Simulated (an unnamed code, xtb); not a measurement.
Final energies of FH5O2Si2 (drawn as O[Si](O)(F)[SiH3]), multiplicity 1 in kcal/mol relative to the start "torsions set: H6-O1-Si2-Si5 = -120 deg, Si5-Si2-O3-H7 = -120 deg, F4-Si2-Si5-H8 = -60 deg", each level at its own relaxed geometry (xtb for GFN2-xTB, else the unnamed code in def2-TZVP; the unnamed code runs restricted). A star marks a level that ends at another structure (bonds, symmetry or shape) than PBE0. These are local relaxations, not a global search.

The structure taken as zero, at PBE0/def2-TZVP:

```xyz
10

O      0.2111    -0.5888     1.8385
Si     0.6096     0.0058     0.3662
O      1.6227    -1.0529    -0.3363
F      1.3345     1.4129     0.6160
Si    -1.1918     0.3625    -1.0742
H     -0.0884     0.0284     2.5080
H      2.2692    -1.4993     0.2150
H     -2.1400     1.3193    -0.4415
H     -1.9015    -0.9185    -1.3261
H     -0.7253     0.9307    -2.3655
```
Charge 0, spin multiplicity 1.

Some of these ends are very flat (a mode under 20 cm⁻¹), so their symmetry is not resolved and earns no star.

| start | ends at PBE0 as | GFN2-xTB | PBE | PBE0 |
|---|---|---|---|---|
| torsions set: H6-O1-Si2-Si5 = -120 deg, Si5-Si2-O3-H7 = -120 deg, F4-Si2-Si5-H8 = -60 deg | same bonds (C1) | 0.0 | 0.0 | 0.0 |
| torsions set: H6-O1-Si2-Si5 = 60 deg, Si5-Si2-O3-H7 = 180 deg, F4-Si2-Si5-H8 = -120 deg | same bonds (C1); against the zero: another conformation, H–O–Si–O torsions 56/58° against 37/157° | 1.6* | 0.6 | ? |

Q: Estimate the withheld PBE0 energies.

A: 
- torsions set: H6-O1-Si2-Si5 = 60 deg, Si5-Si2-O3-H7 = 180 deg, F4-Si2-Si5-H8 = -120 deg, PBE0: 0.7

* torsions set: H6-O1-Si2-Si5 = 60 deg, Si5-Si2-O3-H7 = 180 deg, F4-Si2-Si5-H8 = -120 deg, GFN2-xTB: same bonds (C1); against PBE0: Si–Si 2.28 against 2.34 Å; H–Si–Si–O torsions 0/9/112/119/120/128° against 54/59/60/66/175/179°.
